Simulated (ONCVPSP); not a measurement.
Scattering properties, ONCV potential for promethium (Pm)

Pm, optimised norm-conserving Vanderbilt (ONCV), made with ONCVPSP 4.0.1 (LDA (Perdew-Wang 92), fully relativistic). Core [Kr] 4d10, reference 4f5 5s2 5p6 6s1 6p1. Waves: 5s+6s: rc 2.65 bohr, ncon 3, nbas 7, qcut 3.5 1/bohr, 2 projectors; 5p+6p: rc 2.85 bohr, ncon 3, nbas 7, qcut 5.6 1/bohr, 2 projectors; d scattering state at 0.3 Ha: rc 2.45 bohr, ncon 5, nbas 9, qcut 4.2 1/bohr, 3 projectors, debl 3.7 Ha; 4f: rc 1.40 bohr, ncon 4, nbas 9, qcut 13 1/bohr, 3 projectors, debl 2.9 Ha. Local part: polynomial inside 1.30 bohr (lpopt 5, dvloc0 0 Ha). Core correction: Teter function, fcfact 3.25, rcfact 1.6.

Open shells are filled in proportion to 2j + 1.

In the d channel the program set the typed energies aside and used 0.050, 3.750, 7.450 Ha (j = l + 1/2; the other j can differ).

The phase is arctan(r·R′/R) of the radial function R(r), unwrapped; energies in Ha, scanned from -3 to 5 Ha. A pole is an energy at which the radial function vanishes at the test radius. The pseudo phase is shifted by a multiple of π to meet the all-electron one at the reference energy, and phase errors are pseudo minus all-electron; the curves can meet again beyond the range given. Levels narrower than the energy grid can be missing from the lists of poles. Where the grid stepped over a known ghost or core level, its pole and its step of π were put in at the level’s energy.

| channel | radius (bohr) | reference energy (Ha) | poles, all-electron | poles, pseudo | unbroken range about the reference energy with phases within 0.05 rad | phase error 1 Ha above the reference energy (rad) |
| --- | --- | --- | --- | --- | --- | --- |
| s | 2.69 | -0.16 | -1.51, 1.99 | -1.51, -0.59, 1.98 | -0.6 to 3.1 | +0.002 |
| p3/2 | 2.89 | -0.07 | -0.72, 2.20 | -0.72, 2.07, 3.29 | below 2.4 | -0.004 |
| p1/2 | 2.89 | -0.07 | -0.87, 2.01 | -0.87, 1.94, 3.58 | below 2.5 | -0.002 |
| d5/2 | 2.49 | 0.05 | 0.76 | 0.76 | the whole range | -0.000 |
| d3/2 | 2.49 | 0.05 | 0.72, 4.95 | 0.72, 4.95 | the whole range | -0.000 |
| f7/2 | 1.42 | -0.12 | 0.53 | 0.53 | the whole range | +0.000 |
| f5/2 | 1.42 | -0.14 | 0.50 | 0.50 | the whole range | +0.000 |

Note: ghosts flagged at negative energy: s at -16.0 eV; GHOST(+) flagged for p3/2 at 79.2 eV. A true bound ghost makes a file unfit for plane-wave use.

Phases in the s channel:

```json
{"E (Ha)": "-2.98", "all-electron": "1.354", "pseudo": "4.495"}
{"E (Ha)": "-2.54", "all-electron": "1.315", "pseudo": "4.456"}
{"E (Ha)": "-2.10", "all-electron": "1.225", "pseudo": "4.365"}
{"E (Ha)": "-1.66", "all-electron": "-0.799", "pseudo": "2.342"}
{"E (Ha)": "-1.22", "all-electron": "-1.779", "pseudo": "1.361"}
{"E (Ha)": "-0.78", "all-electron": "-1.948", "pseudo": "1.190"}
{"E (Ha)": "-0.34", "all-electron": "-2.279", "pseudo": "-2.278"}
{"E (Ha)": "0.10", "all-electron": "-3.428", "pseudo": "-3.425"}
{"E (Ha)": "0.54", "all-electron": "-4.288", "pseudo": "-4.285"}
{"E (Ha)": "0.98", "all-electron": "-4.525", "pseudo": "-4.523"}
{"E (Ha)": "1.42", "all-electron": "-4.630", "pseudo": "-4.630"}
{"E (Ha)": "1.86", "all-electron": "-4.696", "pseudo": "-4.697"}
{"E (Ha)": "2.30", "all-electron": "-4.750", "pseudo": "-4.754"}
{"E (Ha)": "2.74", "all-electron": "-4.806", "pseudo": "-4.821"}
{"E (Ha)": "3.18", "all-electron": "-4.885", "pseudo": "-4.939"}
{"E (Ha)": "3.62", "all-electron": "-5.053", "pseudo": "-5.420"}
{"E (Ha)": "4.06", "all-electron": "-5.831", "pseudo": "-7.331"}
{"E (Ha)": "4.50", "all-electron": "-7.339", "pseudo": "-7.663"}
{"E (Ha)": "4.94", "all-electron": "-7.624", "pseudo": "-7.758"}
```

Cost: the ONCVPSP run behind this took 16 s (wall time) on one thread (processor not recorded).
